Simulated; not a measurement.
The plutonium ion Pu86+, 8 electrons, occupied as [He] 2s2 2p4. All-electron calculation, Dirac Kohn-Sham, PBE, spin-unpolarised, spherical densities, point nucleus; open shells are shared between the two j in proportion to 2j + 1. Program: a radial shooting solver on a logarithmic mesh with Libxc functionals.

Normalised radial functions P(r) = r R(r) (large component), r in bohr:

| r | 1s1/2 | 2p1/2 | 2p3/2 |
|---|---|---|---|
| 0.001362 | 3.6405 | 0.2982 | 0.0425 |
| 0.001637 | 4.0559 | 0.3535 | 0.0594 |
| 0.001967 | 4.4953 | 0.4208 | 0.0826 |
| 0.002365 | 4.9512 | 0.5029 | 0.1145 |
| 0.002865 | 5.4326 | 0.6083 | 0.1605 |
| 0.003444 | 5.8832 | 0.7325 | 0.2208 |
| 0.00414 | 6.3020 | 0.8844 | 0.3021 |
| 0.005016 | 6.6765 | 1.0784 | 0.4161 |
| 0.006029 | 6.9431 | 1.3041 | 0.5610 |
| 0.007247 | 7.0840 | 1.5739 | 0.7493 |
| 0.008781 | 7.0591 | 1.9065 | 1.0014 |
| 0.01056 | 6.8391 | 2.2740 | 1.3041 |
| 0.01269 | 6.4090 | 2.6835 | 1.6708 |
| 0.01525 | 5.7704 | 3.1203 | 2.0991 |
| 0.01848 | 4.9128 | 3.5766 | 2.5979 |
| 0.02221 | 3.9685 | 3.9724 | 3.0962 |
| 0.0267 | 2.9896 | 4.2733 | 3.5675 |
| 0.03235 | 2.0339 | 4.4198 | 3.9606 |
| 0.03889 | 1.2679 | 4.3412 | 4.1647 |
| 0.04674 | 0.6997 | 4.0144 | 4.1296 |
| 0.05664 | 0.3218 | 3.4207 | 3.7965 |
| 0.06808 | 0.1276 | 2.6785 | 3.2117 |
| 0.08183 | 0.0409 | 1.8823 | 2.4534 |
| 0.09836 | 0.0101 | 1.1611 | 1.6582 |
| 0.1192 | 0.0017 | 0.5928 | 0.9414 |
| 0.1433 | 0.0002 | 0.2562 | 0.4562 |
| 0.1722 | 0.0000 | 0.0879 | 0.1783 |

1s1/2: eigenvalue -132403 eV, 0 radial nodes, <r> = 0.0132 bohr, 90 % of the charge inside 0.0245 bohr. 2p1/2: eigenvalue -31745 eV, 0 radial nodes, <r> = 0.0430 bohr, 90 % of the charge inside 0.0728 bohr. 2p3/2: eigenvalue -27238 eV, 0 radial nodes, <r> = 0.0530 bohr, 90 % of the charge inside 0.0857 bohr.

The calculation behind this took 0.05 s (wall time) on one thread (processor not recorded).
